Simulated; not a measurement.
Values are calculated unless marked as measured or tabulated.
The aluminium ion Al3+, configuration [He] 2s2 2p4 3p2 (not the ground configuration).

Level of theory: Dirac Kohn-Sham, PBE, spin-unpolarised, spherical densities, finite nucleus; open shells are shared between the two j in proportion to 2j + 1; Fermi nuclear charge, rms radius 3.061 fm (a radial shooting solver on a logarithmic mesh with Libxc functionals).

Energy parts (eV):
part                      energy
total                  -6363.722
kinetic                 6380.639
electron-nucleus      -14584.453
Hartree                 2276.198
exchange-correlation    -436.106

Orbitals (lengths in bohr, moments of r in powers of bohr; r(max) is where P^2 peaks; r(90%) holds 90 % of the orbital's charge):
orbital      occ.  eigenvalue (eV)  r(90%)   r(max)
1s1/2           2        -1604.158   0.215  0.07833
2s1/2           2        -180.1541   0.920   0.4808
2p1/2     1.33333        -143.9721   0.901   0.4053
2p3/2     2.66667        -143.4419   0.904   0.4067
3p1/2    0.666667         -34.7739    2.88    1.707
3p3/2     1.33333         -34.7087    2.89    1.710

The highest occupied level is 3p3/2 at -34.709 eV. The electron density at the nucleus is 1511 e/bohr^3. The density falls to 0.001 e/bohr^3 at r = 3.41 bohr. Summed over all electrons, <r^2> = 10.91 bohr^2, which gives a Langevin (diamagnetic) susceptibility term of -8.64 x 10^-6 cm^3/mol.

Timing: the calculation behind this took 0.08 s of wall time on one thread (processor not recorded).
